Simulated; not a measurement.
All-electron atom: Fr42+ in [Kr] 4d9. Calculated with a radial shooting solver on a logarithmic mesh with Libxc functionals: non-relativistic Kohn-Sham, TPSS, spin-polarised, spherical densities, point nucleus; open shells are filled with parallel spins first (spin-orbit coupling, left out, can overturn this in heavy ions); meta-GGA in the generalised Kohn-Sham scheme; relativity is left out, which matters for an element this heavy. Some entries of the table are withheld. Estimate them.

| orbital | occ. | eigenvalue (eV) | <1/r> (bohr^-1) |
|---|---|---|---|
| 1s down | 1 | -91287.35 | 86.46 |
| 1s up | 1 | -91287.34 | 86.46 |
| 2s up | 1 | -17146.62 | 20.44 |
| 2s down | 1 | -17145.22 | 20.44 |
| 2p up | 3 | -16610.60 | 20.48 |
| 2p down | 3 | -16609.57 | 20.48 |
| 3s up | 1 | -5568.764 | 8.095 |
| 3s down | 1 | -5568.292 | 8.096 |
| 3p up | 3 | -5317.049 | 8.047 |
| 3p down | 3 | -5316.493 | 8.047 |
| 3d up | 5 | -4852.149 | 7.966 |
| 3d down | 5 | -4851.065 | 7.965 |
| 4s up | 1 | -2487.671 | (1) |
| 4s down | 1 | -2484.944 | (2) |
| 4p up | 3 | -2372.817 | 3.896 |
| 4p down | 3 | -2370.038 | 3.894 |
| 4d up | 5 | (3) | 3.789 |
| 4d down | 4 | (4) | 3.787 |

Answer. 
(1) 4s up <1/r> (bohr^-1): 3.953
(2) 4s down <1/r> (bohr^-1): 3.951
(3) 4d up eigenvalue (eV): -2166.198
(4) 4d down eigenvalue (eV): -2163.318

The calculation behind this needed 0.12 s (wall time) on one thread (processor not recorded).
